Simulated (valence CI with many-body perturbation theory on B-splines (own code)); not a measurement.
## Lr40+ in brief

Method: configuration interaction combined with many-body perturbation theory (CI+MBPT): three valence electrons over a frozen Dirac-Fock core [Kr] 4d10 4f14, a basis of 9 s, 9 p, 8 d, 6 f, 3 g, 1 h functions for each j, with the one-electron correlation potential Σ1, the two-electron term Σ2, the three-electron term Σ3, Breit, model QED; selected CI, second order for the rest, scaled by the run's own slope (own B-spline code, finite nucleus).

The last digits are not significant, and no measured levels were compared; by estimate large intervals hold to a few tenths of a per cent, small ones and those within an open d or f shell to about a per cent. The list stops below the first excitations out of the core.

Levels are named by their leading jj configuration (3d3/2^4 stands for four electrons in 3d with j = 3/2), which in mixed levels can hold well under half, so a name can repeat and another be missing.

Rates and lifetimes use the calculated energies. Strong lines usually hold to 10 to 20 %, long lifetimes can be off by a factor of two.

(1) What is the ground level?

(2) What is the ionisation energy?

(3) How well does LS coupling describe the low levels?

(4) Where does the other parity begin?

(5) Name the longest-lived excited levels whose lifetime is computed, and their main decay.

(6) Among levels below 2348800 cm⁻¹, which E1 lines absorb most strongly from the ground level?

Answers

(1) (5s^2 5p1/2) J=1/2, composition 100 % 5s2.5p 2P°, g = 0.660.

(2) 1637.7 eV; NIST lists 1620 ± 80 eV (theoretical).

(3) Among the lowest 7 levels the leading LS term, summed over configurations, holds 76 % on average. For single configurations the figures are 76 % in LS and 99 % in jj coupling. Terms mix most in the J = 1/2 level at 740220 cm⁻¹, where the leading one holds 51 %.

(4) At (5s 5p1/2^2) J=1/2, 740220 cm⁻¹.

(5) (5s^2 5p3/2) J=3/2 at 1247200 cm⁻¹ lives 19.0 ns, mostly by E1 to (5s 5p1/2^2) J=1/2.

(6) to (5s 5p1/2 5p3/2) J=3/2 at 4.944 nm, f = 0.838; to (5s 5p1/2 5p3/2) J=1/2 at 4.930 nm, f = 0.642; to (5s 5p1/2^2) J=1/2 at 13.51 nm, f = 0.128.

The calculation behind this needed 86 s (wall time) on one thread of Arm Neoverse V1. The host was shared with other jobs, which can slow a run.
